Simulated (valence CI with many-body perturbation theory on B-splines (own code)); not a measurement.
## Energy levels of Lr22+

Calculated by valence CI with perturbative core correlation (CI+MBPT): three valence electrons over a frozen Dirac-Fock core [Xe] 4f14 5d10, radial functions for each j: 7 s, 7 p, 7 d, 7 f, 4 g, 2 h, with the one-electron correlation potential Σ1, the two-electron term Σ2, the three-electron term Σ3, Breit, model QED; selected CI, second order for the rest, scaled by the run's own slope (own B-spline code, finite nucleus).

No measured spectrum was set against this ion. As an estimate, terms of the open shell hold to a few per cent of their energy, and close levels can change places; configurations with another count of f electrons can be misplaced by thousands of cm⁻¹. Excitations out of the core, of the other parity, are not computed and may begin above about 127 eV (a cautious bound); beyond it only levels of the ground parity were kept, without lifetimes.

Levels 181 to 198 of 198, with energies above the lowest level, (5f5/2 6s^2) J=5/2. "Leading %" is the weight of the configuration and term that name the level; weights of strongly mixed levels are sums over their largest components and can fall short. In the jj column 3d3/2^4 stands for four electrons in 3d with j = 3/2. Lifetimes count E1, E2, E3, M1 and M2 decay at the calculated energies, and are blank where another channel may lead or the interval is too uncertain; long ones can be off by a factor of two.

| No. | Configuration | Term | J | E (eV) | Leading % | Second component | Lifetime | g | Leading jj |
| --- | --- | --- | --- | --- | --- | --- | --- | --- | --- |
| 181 | 5f6p² | ²F° | 7/2 | 121.62 | 70 | 11 % 5f6p² ⁴F° | 11.1 ps | 1.116 | 5f7/2 6p1/2 6p3/2 (95 %) |
| 182 | 5f6p² | ²G° | 9/2 | 121.84 | 69 | 11 % 5f6p² ²H° | 11.5 ps | 1.112 | 5f7/2 6p1/2 6p3/2 (93 %) |
| 183 | 5f6p² | ²H° | 11/2 | 122.24 | 61 | 36 % 5f6p² ⁴G° | 11.1 ps | 1.155 | 5f7/2 6p1/2 6p3/2 (96 %) |
| 184 | 5f6p² | ²P° | 3/2 | 123.44 | 52 | 35 % 5f6p² ²D° | 10.9 ps | 1.111 | 5f7/2 6p1/2 6p3/2 (96 %) |
| 185 | 5f6p² | ²F° | 5/2 | 123.58 | 49 | 28 % 5f6p² ²D° | 9.09 ps | 0.986 | 5f7/2 6p1/2 6p3/2 (97 %) |
| 186 | 5f6s6d | ⁴H° | 7/2 | 135.05 | 80 | 14 % 5f6s6d ²G° |  | 0.715 | 5f5/2 6s 6d3/2 (99 %) |
| 187 | 5f6s6d | ⁴G° | 5/2 | 135.11 | 69 | 14 % 5f6s6d ²F° |  | 0.694 | 5f5/2 6s 6d3/2 (97 %) |
| 188 | 5f6s6d | ⁴F° | 3/2 | 135.24 | 67 | 25 % 5f6s6d ²D° |  | 0.559 | 5f5/2 6s 6d3/2 (96 %) |
| 189 | 5f6s6d | ⁴F° | 5/2 | 136.11 | 32 | 28 % 5f6s6d ²D° |  | 1.033 | 5f5/2 6s 6d3/2 (93 %) |
| 190 | 5f6s6d | ⁴G° | 7/2 | 136.34 | 49 | 19 % 5f6s6d ²G° |  | 1.010 | 5f5/2 6s 6d3/2 (90 %) |
| 191 | 5f6s6d | ⁴H° | 9/2 | 136.34 | 50 | 22 % 5f6s6d ²G° |  | 0.999 | 5f5/2 6s 6d3/2 (90 %) |
| 192 | 5f6s6d | ⁴D° | 1/2 | 137.60 | 65 | 27 % 5f6s6d ²P° |  | 0.346 | 5f5/2 6s 6d3/2 (90 %) |
| 193 | 5f6s6d | ⁴D° | 3/2 | 137.90 | 37 | 28 % 5f6s6d ²P° |  | 1.276 | 5f5/2 6s 6d3/2 (92 %) |
| 194 | 5f6s6d | ⁴G° | 9/2 | 139.42 | 38 | 25 % 5f6s6d ⁴F° |  | 1.168 | 5f7/2 6s 6d3/2 (97 %) |
| 195 | 5f6s6d | ⁴F° | 7/2 | 139.44 | 38 | 18 % 5f6s6d ⁴D° |  | 1.141 | 5f7/2 6s 6d3/2 (93 %) |
| 196 | 5f6s6d | ⁴D° | 5/2 | 140.39 | 28 | 24 % 5f6s6d ⁴P° |  | 1.246 | 5f7/2 6s 6d3/2 (95 %) |
| 197 | 5f6s6d | ²G° | 7/2 | 140.75 | 39 | 16 % 5f6s6d ⁴D° |  | 1.072 | 5f7/2 6s 6d3/2 (90 %) |
| 198 | 5f6s6d | ⁴H° | 11/2 | 140.92 | 63 | 20 % 5f6s6d ²H° |  | 1.145 | 5f7/2 6s 6d3/2 (86 %) |

Time and hardware: the run behind this took 2 min (wall time) on one thread of Intel Xeon at 2.3 GHz. The host was shared with other jobs.
